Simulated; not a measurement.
Input (PBE0/STO-3G):

Input:
```yaml
crystal:
  periodic: [false, false, false]
  atoms:
    - {symbol: Cd, position_ang: [0.00000000, 0.00000000, 0.00000000]}
    - {symbol: Cl, position_ang: [0.00000000, 0.00000000, 2.31670480]}
    - {symbol: Cl, position_ang: [-0.00000000, -0.00000000, -2.31670480]}
basis:
  gaussian:
    orbitals: STO-3G
hamiltonian:
  xc: {name: PBE0}
total_charge: 1
magnetization: {spin_polarized: true, initial_magnetization: 1}
```

Output:

```
Functional definition: PBE0
integrals: 0.01 GiB planned
548 factors; integrals over basis functions are off by at most 4.6e-4 eV
mean field: 0.32 GiB planned
mean field evaluation 1: about -172047.8065 eV, gradient 3.5e1 eV
mean field evaluation 2: about -172004.3454 eV, gradient 8.1e1 eV
mean field evaluation 4: about -172063.3385 eV, gradient 6.1e0 eV
mean field evaluation 8: about -172063.7828 eV, gradient 6.4e-2 eV
mean field evaluation 16: about -172063.7872 eV, gradient 5.4e-5 eV
mean field evaluation 32: about -172059.0658 eV, gradient 1.8e1 eV
mean field evaluation 64: about -172063.7872 eV, gradient 3.0e-5 eV
mean field evaluation 96: about -172063.7685 eV, gradient 8.5e-1 eV
mean field -172063.78724332 eV, -6323.2275521680 hartree, gradient 1.9e-5 eV, S^2 0.752836; 12 other end points of the search recorded, 0 dependent functions left out
reference -172063.78725628 eV, -6323.2275526444 hartree; 41, 40 occupied and 4, 5 virtual orbitals, 548 factors
Total energy: -172063.78725628 eV, -6323.2275526444 hartree
```

The spin state was set by rule; other spins were not relaxed.
